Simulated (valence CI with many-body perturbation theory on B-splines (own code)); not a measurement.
The numbers below are computed, except where a source is named.
## Basis-set convergence for Ts⁸⁶⁺

Level of theory: relativistic CI+MBPT: three valence electrons over a frozen Dirac-Fock core [Ar] 3d10, a basis of 9 s, 9 p, 8 d, 6 f, 3 g, 1 h functions for each j, with the one-electron correlation potential Σ1, the two-electron term Σ2, the three-electron term Σ3, Breit, model QED; selected CI, second order for the rest, scaled by the run's own slope (own B-spline code, finite nucleus).

The last digits are not significant, and no measured levels were compared; by estimate large intervals hold to a few tenths of a per cent, small ones and those within an open d or f shell to about a per cent. The start configuration was taken from a lighter ion of the sequence.

The reference run has the lowest level (4s^2 4p1/2) J=1/2 and an ionisation energy of 8895.28 eV. Its largest variational space holds 8466 state functions.

Levels are named by their leading jj configuration (3d3/2^4 stands for four electrons in 3d with j = 3/2), which in mixed levels can hold well under half, so a name can repeat and another be missing. Letters in brackets count levels of one name in rising energy.

Changed runs:
A. basis 6 s, 6 p, 5 d, 3 f, 1 g
B. basis 5 s, 5 p, 4 d, 2 f

Excitation energies of the reference run in cm⁻¹, and shifts in cm⁻¹:

| Level | Reference | A | B |
| --- | --- | --- | --- |
| (4s 4p1/2^2) J=1/2 | 1784590 | +22 | +125 |
| (4s^2 4p3/2) J=3/2 | 10171500 | -79 | -332 |
| (4s 4p1/2 4p3/2) J=3/2 [a] | 11725000 | -220 | -912 |
| (4s 4p1/2 4p3/2) J=5/2 | 11864500 | -27 | -277 |
| (4s 4p1/2 4p3/2) J=3/2 [b] | 12027600 | +15 | -4.6 |
| (4s 4p1/2 4p3/2) J=1/2 | 12053100 | +8.2 | +8.4 |
| (4s^2 4d3/2) J=3/2 | 12826200 | +24 | +567 |
| (4p1/2^2 4p3/2) J=3/2 | 13810000 | -52 | -216 |
| (4s 4p1/2 4d3/2) J=3/2 [a] | 14245100 | -254 | -703 |
| (4s 4p1/2 4d3/2) J=5/2 | 14385700 | -66 | -1.9 |
| (4s^2 4d5/2) J=5/2 | 14529500 | -52 | +264 |
| (4s 4p1/2 4d3/2) J=1/2 | 14584000 | +25 | +651 |
| Ionisation energy (eV) | 8895.28 | -0.047 | -0.15 |

Timing: 3 timed runs behind this needed 20 to 33 s of wall time each, on one thread of Arm Neoverse V1. The hosts were shared, so the times are rough.
